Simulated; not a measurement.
Consider the atomization: `C=C[Si](F)(F)Cl` → 2 C• + Cl• + 2 F• + 3 H• + Si•.

Isolated molecules relaxed with PBE0-D4/def2-TZVP; ΔE leaves out vibrations. CBS: MP2 limit from def2 TZ/QZ plus the TZ coupled-cluster correction, frozen cores. This one scheme is used for every species, atoms too. Functionals use def2-TZVPP. B3LYP here is the variant with VWN-RPA as its local correlation; programs differ in this. HSE06 is defined as in plane-wave codes. No spin–orbit coupling; open shells (•) take unrestricted orbitals. Spin–orbit coupling would lower the free atoms: a little for C, Cl, F, Si. Each species was taken in one conformer, which may not be the lowest.

| level | ΔE (kcal/mol) |
| --- | --- |
| revPBE-D4 | 906.3 |
| B3LYP-D4 | 908.1 |
| r2SCANh-D4 | 910.8 |
| HSE06-D4 | 913.6 |
| BLYP | 896.9 |
| CCSD(T)/def2-SVP | 853.5 |
| SCS-MP2/def2-QZVPP | 921.8 |
| MP2/CBS(def2) | 945.9 |

What does CCSD(T)/CBS give? (Estimate.)

The program gave: +916.4 kcal/mol. The listed levels differ from it by -10.1, -8.3, -5.6, -2.8, -19.5, -62.9, 5.4, 29.5 kcal/mol.

Largest T1 diagnostic among the species: 0.012.

Leaving LDA and LC-ωPBE aside and taking each functional with its dispersion term where it has one, the values, not all of them listed here, spread over 49.7 kcal/mol, from BHLYP-D4 to PBE-D4. LDA lies +117.9 kcal/mol from PBE without D4, its usual overbinding. From PBE to PBE0 (25 % exact exchange), in def2-TZVPP and without D4, ΔE moves by −17.4 kcal/mol: exact exchange takes away binding that semilocal exchange gives to molecules. The D4 term adds +8.9 kcal/mol with B3LYP and +4.7 kcal/mol with PBE0; it sums over pairs of atoms, weighted by their polarisabilities, and B3LYP, whose exchange is more repulsive, gets the larger term.

For atomizations the MP2-based limit and the directly extrapolated one differ by several kJ/mol either way, and by 10 to 25 for some Ge, Se and Sn compounds, so smaller differences from it don't rank the levels.

Wall-clock times of runs on species here (9 atoms): revPBE-D4/def2-TZVPP single point, 1.9 s; PBE0-D4/def2-TZVPP single point, 3.3 s; HSE06-D4/def2-TZVPP single point, 3.5 s; r2SCANh-D4/def2-TZVPP single point, 5.5 s; PBE0-D4/def2-TZVP relaxation, 34 s; CCSD(T)/def2-TZVPP single point, 3 min. They ran on 4 threads (processor not recorded). The program was a development build.
